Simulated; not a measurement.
`CC[Se]C=N` → `C/N=C\[Se]C`  (isomerisation)

Gas-phase electronic energies from the program, PBE0-D4/def2-TZVP geometries. CBS: MP2 limit from def2 TZ/QZ plus the TZ coupled-cluster correction, frozen cores. Functionals use def2-TZVPP. B3LYP here is the variant with VWN-RPA as its local correlation; programs differ in this. For Se outer-core shells are correlated without core-valence functions, which leaves a few kJ/mol of doubt a bond. Scalar relativity is left out up to krypton. Each species was taken in one conformer, which may not be the lowest.

`CC[Se]C=N`:

Z-matrix (Å, degrees):
```
C
C 1 1.513
H 1 1.091 2 111.1
H 1 1.094 2 110.3 3 120.1
H 1 1.092 2 111.4 3 -120.1
Se 2 1.954 1 113.7 3 58.7
H 2 1.091 1 111.8 3 -59.5
H 2 1.092 1 112.3 3 -180.0
C 6 1.910 2 97.1 1 78.9
N 9 1.257 6 128.2 2 -174.3
H 9 1.094 6 112.5 2 6.9
H 10 1.020 9 113.2 6 1.5
```

`C/N=C\[Se]C`:

```xyz
12

C     1.629   -1.688    0.396
N     0.203   -1.720    0.211
C    -0.412   -0.652   -0.020
Se    0.344    1.105   -0.175
C    -1.354    2.031   -0.358
H     1.951   -2.573    0.947
H     2.132   -1.700   -0.578
H     1.964   -0.792    0.938
H    -1.493   -0.665   -0.169
H    -1.122    3.077   -0.552
H    -1.912    1.626   -1.201
H    -1.930    1.953    0.562
```

```csv
level,ΔE (kJ/mol),difference from CCSD(T)/CBS
PBE0-D4,15.5,-2.4
B3LYP-D4,14.1,-3.8
ωB97X-V,16.1,-1.8
B2PLYP,15.1,-2.8
PBE,13.9,-4.0
PBE0,15.4,-2.5
B3LYP,14.2,-3.7
MP2/def2-QZVPP,16.9,-1.0
SCS-MP2/def2-QZVPP,17.0,-0.9
CCSD/CBS(def2),18.9,1.0
CCSD(T)/CBS,17.9,0
```

Largest T1 diagnostic among the species: 0.012.

CCSD(T)/CBS has its own doubt, a few kJ/mol and more with outer-core shells, so smaller differences from it don't rank the levels.

Wall times of runs on species here (12 atoms): PBE0-D4/def2-TZVPP single point (2 runs), 1.4 to 3.1 s each; B3LYP-D4/def2-TZVPP single point (2 runs), 2.3 to 4.9 s each; wB97X-V/def2-TZVPP single point (2 runs), 3.4 to 8 s each; MP2/def2-QZVPP single point (2 runs), 13 to 27 s each; PBE0-D4/def2-TZVP relaxation (2 runs), 30 to 37 s each; CCSD(T)/def2-TZVPP single point (2 runs), 1.7 to 4.8 min each. They ran on 4 threads of AMD EPYC 9R45 or Arm Neoverse V2. The hosts were shared, and the program was a development build.
